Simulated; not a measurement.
Excited configurations of Es2+: one electron is placed in a higher orbital outside [Rn] 5f10. The ground configuration is [Rn] 5f11. Calculated with a radial shooting solver on a logarithmic mesh with Libxc functionals: scalar-relativistic Kohn-Sham, r2SCAN, spin-unpolarised, spherical densities, finite nucleus; meta-GGA in the generalised Kohn-Sham scheme; Fermi nuclear charge, rms radius 5.85 fm (estimated from 0.836 A^(1/3) + 0.57 fm). Excitation = E - E(ground); binding = E(ion) - E, where the ion is the core of charge +3; n* = 3/sqrt(2 binding) in atomic units, and the quantum defect is n - n*.

outer orbital  excitation (eV)  binding (eV)     n*  quantum defect  eigenvalue (eV)  <r> (bohr)
6d                       7.812        18.451  2.576           3.424          -14.209       2.518
6f                      18.759         7.504  4.040           1.960           -5.973       6.022
7s                       6.191        20.072  2.470           4.530          -17.045       3.185
7p                      12.050        14.214  2.935           4.065          -11.992       4.145
7d                      17.287         8.976  3.694           3.306           -7.444       5.996
7f                      21.338         4.925  4.986           2.014           -4.084       10.45

The Delta-SCF ionisation energy is 26.263 eV (NIST Atomic Spectra Database: 22.7 eV, semi-empirical). Self-interaction in the functional shifts the binding energies and quantum defects, so they are the method's values and not measured ones. Spin polarisation and multiplet splitting are left out, so open shells lie too high by an amount that depends on their filling. Spin-orbit splitting is averaged out at the scalar-relativistic level.

Beside tabulated values, note that spin-unpolarised runs miss the spin-polarisation part of the exchange energy of open shells, and scalar-relativistic runs lack spin-orbit coupling.

Cost: 8 timed runs behind this needed 0.16 to 0.17 s of wall time each (median 0.17 s), on one thread (processor not recorded).
